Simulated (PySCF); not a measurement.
PySCF input file for H2O3P, SMILES [P](O)(O)=O, multiplicity 2, PBE/def2-TZVPD. Geometry optimised at PBE-D3(BJ)/def2-SVP. The isomer is the one that the SMILES or the coordinates give; other isomers of the formula were not compared. The values are those of a single conformer.

```python
import numpy as np
from pyscf import gto, scf, dft, lo
from pyscf.data import radii
from pyscf.prop.polarizability import uks as pol

mol = gto.M(
    atom='''
    O     1.49700719   -0.06119756    0.51602576
    P     0.22198856   -0.00715068   -0.28850830
    O    -0.94779026   -1.15207828    0.05570232
    O    -0.69332507    1.33743980   -0.00870644
    H    -0.54893279   -2.04607761    0.06513387
    H    -1.62803049    1.16002618   -0.24168261
    ''',
    basis='def2-TZVPD',
    charge=0,
    spin=1,
    max_memory=1600,
    verbose=4,
)
mf = dft.UKS(mol, xc='pbe').density_fit(auxbasis='def2-universal-jkfit')
mf.grids.level = 3
mf.conv_tol = 1e-10
mf.max_cycle = 100
mf.kernel()
fine, coarse = mf.grids, dft.Grids(mol).set(level=1).build(with_non0tab=True)
for _ in range(3):  # follow internal instabilities
    mf.grids = coarse
    mo, _, stable, _ = mf.stability(return_status=True, nroots=4)
    mf.grids = fine
    if stable:
        break
    mf.kernel(mf.make_rdm1(mo, mf.mo_occ))
mf.analyze()

# [left out here: the lines that compute and print the populations, bond orders and multipoles]
```

It prints:

```
PySCF version 2.14.0

[INPUT] verbose = 4
[INPUT] num. atoms = 6
[INPUT] num. electrons = 41
[INPUT] charge = 0
[INPUT] spin (= nelec alpha-beta = 2S) = 1
[INPUT] symmetry False subgroup None
[INPUT] Mole.unit = angstrom
[INPUT] Symbol           X                Y                Z      unit          X                Y                Z       unit  Magmom
[INPUT]  1 O      1.497007190000  -0.061197560000   0.516025760000 AA    2.828933595605  -0.115646627892   0.975147359621 Bohr   0.0
[INPUT]  2 P      0.221988560000  -0.007150680000  -0.288508300000 AA    0.419497581187  -0.013512826804  -0.545201671664 Bohr   0.0
[INPUT]  3 O     -0.947790260000  -1.152078280000   0.055702320000 AA   -1.791064014930  -2.177112423260   0.105262129303 Bohr   0.0
[INPUT]  4 O     -0.693325070000   1.337439800000  -0.008706440000 AA   -1.310194497595   2.527394930093  -0.016452787120 Bohr   0.0
[INPUT]  5 H     -0.548932790000  -2.046077610000   0.065133870000 AA   -1.037332633893  -3.866526312505   0.123085175733 Bohr   0.0
[INPUT]  6 H     -1.628030490000   1.160026180000  -0.241682610000 AA   -3.076531748541   2.192131777525  -0.456713941970 Bohr   0.0

nuclear repulsion = 179.018465039123
number of shells = 67
number of NR pGTOs = 256
number of NR cGTOs = 181
basis = def2-TZVPD
ecp = {}


******** <class 'pyscf.df.df_jk.DFUKS'> ********
method = DFUKS
initial guess = minao
damping factor = 0
level_shift factor = 0
DIIS = <class 'pyscf.scf.diis.CDIIS'>
diis_start_cycle = 1
diis_space = 8
diis_damp = 0
SCF conv_tol = 1e-10
SCF conv_tol_grad = None
SCF max_cycles = 100
direct_scf = False
number electrons alpha = 21  beta = 20
XC library pyscf.dft.libxc version 7.1.2
    S. Lehtola, C. Steigemann, M. J. T. Oliveira, and M. A. L. Marques,  SoftwareX 7, 1–5 (2018)
XC functionals = pbe
    J. P. Perdew, K. Burke, and M. Ernzerhof,  Phys. Rev. Lett. 77, 3865 (1996)
    J. P. Perdew, K. Burke, and M. Ernzerhof,  Phys. Rev. Lett. 78, 1396 (1997)
    J. P. Perdew, K. Burke, and M. Ernzerhof,  Phys. Rev. Lett. 77, 3865 (1996)
    J. P. Perdew, K. Burke, and M. Ernzerhof,  Phys. Rev. Lett. 78, 1396 (1997)
radial grids:
    Treutler-Ahlrichs [JCP 102, 346 (1995); DOI:10.1063/1.469408] (M4) radial grids

becke partition: Becke, JCP 88, 2547 (1988); DOI:10.1063/1.454033
pruning grids: <function nwchem_prune>
grids dens level: 3
symmetrized grids: False
atomic radii adjust function: <function treutler_atomic_radii_adjust>
small_rho_cutoff = 0
Set gradient conv threshold to 1e-05
tot grids = 81048
init E= -568.471290543606
  alpha nocc = 21  HOMO = -0.239342091427716  LUMO = -0.0434433220223893
  beta  nocc = 20  HOMO = -0.408908161693399  LUMO = -0.239342091427723

WARN: HOMO -0.239342091427716 >= LUMO -0.239342091427723

cycle= 1 E= -567.674367363555  delta_E= 0.797  |g|= 0.954  |ddm|= 1.46
  alpha nocc = 21  HOMO = -0.0898052093246568  LUMO = -0.0105061462694983
  beta  nocc = 20  HOMO = -0.102497029186578  LUMO = -0.0716037712359922
  HOMO = -0.0898052093247  LUMO = -0.071603771236  gap/eV = 0.49529
cycle= 2 E= -565.032154396482  delta_E= 2.64  |g|= 2.49  |ddm|= 2.34
  alpha nocc = 21  HOMO = -0.200383237076075  LUMO = -0.0221896313518887
  beta  nocc = 20  HOMO = -0.263910154372156  LUMO = -0.153295184216908
  HOMO = -0.200383237076  LUMO = -0.153295184217  gap/eV = 1.28133
cycle= 3 E= -567.82381141383  delta_E= -2.79  |g|= 0.665  |ddm|= 2.07
  alpha nocc = 21  HOMO = -0.215364004879085  LUMO = -0.0361256971306678
  beta  nocc = 20  HOMO = -0.283295579928076  LUMO = -0.166794627654014
  HOMO = -0.215364004879  LUMO = -0.166794627654  gap/eV = 1.32164
cycle= 4 E= -567.994004598812  delta_E= -0.17  |g|= 0.187  |ddm|= 0.46
  alpha nocc = 21  HOMO = -0.228449686064529  LUMO = -0.0340327951338794
  beta  nocc = 20  HOMO = -0.282129068987091  LUMO = -0.177665145935798
  HOMO = -0.228449686065  LUMO = -0.177665145936  gap/eV = 1.38192
cycle= 5 E= -568.004563902648  delta_E= -0.0106  |g|= 0.0626  |ddm|= 0.169
  alpha nocc = 21  HOMO = -0.219893750206857  LUMO = -0.0332885254613442
  beta  nocc = 20  HOMO = -0.279887438642496  LUMO = -0.168615762743215
  HOMO = -0.219893750207  LUMO = -0.168615762743  gap/eV = 1.39535
cycle= 6 E= -568.00615257565  delta_E= -0.00159  |g|= 0.0318  |ddm|= 0.0629
  alpha nocc = 21  HOMO = -0.220463606431309  LUMO = -0.0329215523690847
  beta  nocc = 20  HOMO = -0.281187816632007  LUMO = -0.168913759715366
  HOMO = -0.220463606431  LUMO = -0.168913759715  gap/eV = 1.40274
cycle= 7 E= -568.006466906217  delta_E= -0.000314  |g|= 0.0168  |ddm|= 0.0192
  alpha nocc = 21  HOMO = -0.221799925667916  LUMO = -0.032953753209915
  beta  nocc = 20  HOMO = -0.283516299399871  LUMO = -0.169920543476024
  HOMO = -0.221799925668  LUMO = -0.169920543476  gap/eV = 1.41171
cycle= 8 E= -568.006577308522  delta_E= -0.00011  |g|= 0.00291  |ddm|= 0.0109
  alpha nocc = 21  HOMO = -0.221548393246309  LUMO = -0.0329002238715055
  beta  nocc = 20  HOMO = -0.283130537129967  LUMO = -0.169475661608807
[...]
pop of  0 O 4dxz      0.00099 | 0.00053
pop of  0 O 4dx2-y2    0.00052 | 0.00048
pop of  0 O 5dxy      0.00025 | 0.00026
pop of  0 O 5dyz      0.00012 | 0.00013
pop of  0 O 5dz^2     0.00029 | 0.00015
pop of  0 O 5dxz      0.00019 | 0.00021
pop of  0 O 5dx2-y2    0.00022 | 0.00017
pop of  0 O 4f-3      0.00009 | 0.00009
pop of  0 O 4f-2      0.00010 | 0.00009
pop of  0 O 4f-1      0.00001 | 0.00000
pop of  0 O 4f+0      0.00008 | 0.00007
pop of  0 O 4f+1      0.00020 | 0.00013
pop of  0 O 4f+2      0.00021 | 0.00014
pop of  0 O 4f+3      0.00010 | 0.00010
pop of  1 P 1s        0.99996 | 0.99990
pop of  1 P 2s        0.99633 | 0.99022
pop of  1 P 3s        0.75763 | 0.53134
pop of  1 P 4s        0.01135 | 0.00476
pop of  1 P 5s        0.00079 | 0.00083
pop of  1 P 6s        0.00039 | 0.00037
pop of  1 P 2px       0.99988 | 0.99988
pop of  1 P 2py       0.99988 | 0.99988
pop of  1 P 2pz       0.99990 | 0.99988
pop of  1 P 3px       0.31243 | 0.31864
pop of  1 P 3py       0.33136 | 0.33037
pop of  1 P 3pz       0.60447 | 0.34372
pop of  1 P 4px       0.00629 | 0.00640
pop of  1 P 4py       0.00443 | 0.00447
pop of  1 P 4pz       0.00379 | 0.00324
pop of  1 P 5px       0.00243 | 0.00239
pop of  1 P 5py       0.00163 | 0.00163
pop of  1 P 5pz       0.00046 | 0.00046
pop of  1 P 6px       0.00032 | 0.00031
pop of  1 P 6py       0.00018 | 0.00018
pop of  1 P 6pz       0.00012 | 0.00006
pop of  1 P 3dxy      0.01301 | 0.01352
pop of  1 P 3dyz      0.01022 | 0.01015
pop of  1 P 3dz^2     0.02770 | 0.00732
pop of  1 P 3dxz      0.00957 | 0.00894
pop of  1 P 3dx2-y2    0.00753 | 0.00698
pop of  1 P 4dxy      0.00292 | 0.00292
pop of  1 P 4dyz      0.00040 | 0.00038
pop of  1 P 4dz^2     0.00048 | 0.00057
pop of  1 P 4dxz      0.00081 | 0.00081
pop of  1 P 4dx2-y2    0.00214 | 0.00198
pop of  1 P 5dxy      0.00133 | 0.00133
pop of  1 P 5dyz      0.00013 | 0.00013
pop of  1 P 5dz^2     0.00076 | 0.00024
pop of  1 P 5dxz      0.00064 | 0.00060
pop of  1 P 5dx2-y2    0.00034 | 0.00030
pop of  1 P 4f-3      0.00072 | 0.00074
pop of  1 P 4f-2      0.00040 | 0.00047
pop of  1 P 4f-1      0.00019 | 0.00033
pop of  1 P 4f+0      0.00054 | 0.00063
pop of  1 P 4f+1      0.00050 | 0.00075
pop of  1 P 4f+2      0.00013 | 0.00010
pop of  1 P 4f+3      0.00043 | 0.00041
pop of  2 O 1s        0.99997 | 0.99997
pop of  2 O 2s        0.84891 | 0.84390
pop of  2 O 3s        0.00206 | 0.00203
pop of  2 O 4s        0.00188 | 0.00085
pop of  2 O 5s        0.00162 | 0.00034
pop of  2 O 6s        0.00053 | 0.00014
pop of  2 O 2px       0.86111 | 0.82568
pop of  2 O 2py       0.70284 | 0.69349
pop of  2 O 2pz       0.95179 | 0.88899
pop of  2 O 3px       0.00112 | 0.00120
pop of  2 O 3py       0.00204 | 0.00200
pop of  2 O 3pz       0.00287 | 0.00183
pop of  2 O 4px       0.00110 | 0.00079
pop of  2 O 4py       0.00070 | 0.00051
pop of  2 O 4pz       0.00045 | 0.00040
pop of  2 O 5px       0.00054 | 0.00053
pop of  2 O 5py       0.00038 | 0.00037
pop of  2 O 5pz       0.00058 | 0.00043
pop of  2 O 3dxy      0.00250 | 0.00247
pop of  2 O 3dyz      0.00023 | 0.00023
pop of  2 O 3dz^2     0.00185 | 0.00164
pop of  2 O 3dxz      0.00176 | 0.00173
pop of  2 O 3dx2-y2    0.00134 | 0.00136
pop of  2 O 4dxy      0.00023 | 0.00020
pop of  2 O 4dyz      0.00022 | 0.00014
pop of  2 O 4dz^2     0.00070 | 0.00052
pop of  2 O 4dxz      0.00043 | 0.00042
pop of  2 O 4dx2-y2    0.00045 | 0.00045
pop of  2 O 5dxy      0.00048 | 0.00032
pop of  2 O 5dyz      0.00026 | 0.00025
pop of  2 O 5dz^2     0.00050 | 0.00038
pop of  2 O 5dxz      0.00014 | 0.00015
pop of  2 O 5dx2-y2    0.00026 | 0.00026
pop of  2 O 4f-3      0.00007 | 0.00007
pop of  2 O 4f-2      0.00004 | 0.00003
pop of  2 O 4f-1      0.00014 | 0.00014
pop of  2 O 4f+0      0.00010 | 0.00008
pop of  2 O 4f+1      0.00009 | 0.00008
pop of  2 O 4f+2      0.00003 | 0.00002
pop of  2 O 4f+3      0.00017 | 0.00015
pop of  3 O 1s        0.99997 | 0.99997
pop of  3 O 2s        0.84542 | 0.83988
pop of  3 O 3s        0.00208 | 0.00203
pop of  3 O 4s        0.00177 | 0.00079
pop of  3 O 5s        0.00143 | 0.00025
pop of  3 O 6s        0.00045 | 0.00010
pop of  3 O 2px       0.70905 | 0.69712
pop of  3 O 2py       0.85395 | 0.83089
pop of  3 O 2pz       0.94164 | 0.87449
pop of  3 O 3px       0.00255 | 0.00246
pop of  3 O 3py       0.00115 | 0.00119
pop of  3 O 3pz       0.00285 | 0.00168
pop of  3 O 4px       0.00056 | 0.00052
pop of  3 O 4py       0.00119 | 0.00071
pop of  3 O 4pz       0.00050 | 0.00044
pop of  3 O 5px       0.00029 | 0.00029
pop of  3 O 5py       0.00046 | 0.00041
pop of  3 O 5pz       0.00055 | 0.00040
pop of  3 O 3dxy      0.00220 | 0.00218
pop of  3 O 3dyz      0.00213 | 0.00193
pop of  3 O 3dz^2     0.00182 | 0.00172
pop of  3 O 3dxz      0.00071 | 0.00072
pop of  3 O 3dx2-y2    0.00199 | 0.00188
pop of  3 O 4dxy      0.00041 | 0.00039
pop of  3 O 4dyz      0.00054 | 0.00040
pop of  3 O 4dz^2     0.00062 | 0.00050
pop of  3 O 4dxz      0.00022 | 0.00024
pop of  3 O 4dx2-y2    0.00043 | 0.00043
pop of  3 O 5dxy      0.00039 | 0.00028
pop of  3 O 5dyz      0.00012 | 0.00012
pop of  3 O 5dz^2     0.00035 | 0.00025
pop of  3 O 5dxz      0.00022 | 0.00025
pop of  3 O 5dx2-y2    0.00033 | 0.00033
pop of  3 O 4f-3      0.00005 | 0.00005
pop of  3 O 4f-2      0.00005 | 0.00004
pop of  3 O 4f-1      0.00009 | 0.00007
pop of  3 O 4f+0      0.00013 | 0.00012
pop of  3 O 4f+1      0.00009 | 0.00009
pop of  3 O 4f+2      0.00003 | 0.00003
pop of  3 O 4f+3      0.00021 | 0.00020
pop of  4 H 1s        0.30914 | 0.30872
pop of  4 H 2s        0.00415 | 0.00356
pop of  4 H 3s        0.00288 | 0.00285
pop of  4 H 2px       0.00085 | 0.00090
pop of  4 H 2py       0.00064 | 0.00064
pop of  4 H 2pz       0.00152 | 0.00134
pop of  4 H 3px       0.00058 | 0.00055
pop of  4 H 3py       0.00038 | 0.00030
pop of  4 H 3pz       0.00037 | 0.00023
pop of  5 H 1s        0.30983 | 0.30794
pop of  5 H 2s        0.00389 | 0.00358
pop of  5 H 3s        0.00288 | 0.00288
pop of  5 H 2px       0.00073 | 0.00073
pop of  5 H 2py       0.00098 | 0.00101
pop of  5 H 2pz       0.00147 | 0.00123
pop of  5 H 3px       0.00030 | 0.00029
pop of  5 H 3py       0.00061 | 0.00058
pop of  5 H 3pz       0.00038 | 0.00023
In total            21.00000 | 20.00000
 [note: PySCF takes these on meta-Lowdin orbitals]
 ** Mulliken atomic charges   ( Nelec_alpha | Nelec_beta ) **
charge of  0O =     -0.69565  (     4.47210      4.22355 )
charge of  1P =      1.28657  (     7.11488      6.59855 )
charge of  2O =     -0.66697  (     4.39244      4.27452 )
charge of  3O =     -0.64480  (     4.37899      4.26581 )
charge of  4H =      0.36040  (     0.32051      0.31909 )
charge of  5H =      0.36045  (     0.32108      0.31847 )
Dipole moment(X, Y, Z, Debye): -2.82949, -1.47114, -1.47774
Mulliken charges [-0.4037  0.566  -0.3962 -0.3615  0.2883  0.307 ] spin [ 2.380e-01  5.749e-01  9.750e-02  9.070e-02 -1.200e-03  1.000e-04]
lowdin charges [-0.3272  0.6107 -0.2178 -0.1948  0.0643  0.0647] spin [0.2477 0.4567 0.1436 0.1376 0.0069 0.0075]
meta_lowdin charges [-0.6956  1.2866 -0.667  -0.6448  0.3604  0.3605] spin [0.2485 0.5163 0.1179 0.1132 0.0014 0.0026]
bond order O1-P2: Mayer 1.937, Wiberg (Lowdin) 2.637
bond order O1-O3: Mayer 0.079, Wiberg (Lowdin) 0.345
bond order P2-O3: Mayer 1.044, Wiberg (Lowdin) 1.682
bond order O1-O4: Mayer 0.043, Wiberg (Lowdin) 0.352
bond order P2-O4: Mayer 1.120, Wiberg (Lowdin) 1.740
bond order O3-O4: Mayer 0.037, Wiberg (Lowdin) 0.347
bond order P2-H5: Mayer 0.032, Wiberg (Lowdin) 0.167
bond order O3-H5: Mayer 0.897, Wiberg (Lowdin) 1.194
bond order P2-H6: Mayer 0.036, Wiberg (Lowdin) 0.169
bond order O4-H6: Mayer 0.875, Wiberg (Lowdin) 1.174
dipole / D [-2.8295 -1.4711 -1.4777] traceless quadrupole (Buckingham) / D A [[-3.4205 -2.4812 -1.0933]
 [-2.4812  5.2006 -0.8477]
 [-1.0933 -0.8477 -1.7801]]
ESP charges [-0.3208  0.3203 -0.4497 -0.3378  0.4093  0.3788]
Isotropic polarizability 41.1256718573
Polarizability anisotropy 9.56287257635
 [note: both in bohr^3. PySCF takes this anisotropy from the diagonal elements alone; the off-diagonal ones (xy -0.50, xz 2.95, yz -0.52) are left out, so the rotation-invariant anisotropy is larger]
```

The calculation finished and met its thresholds.
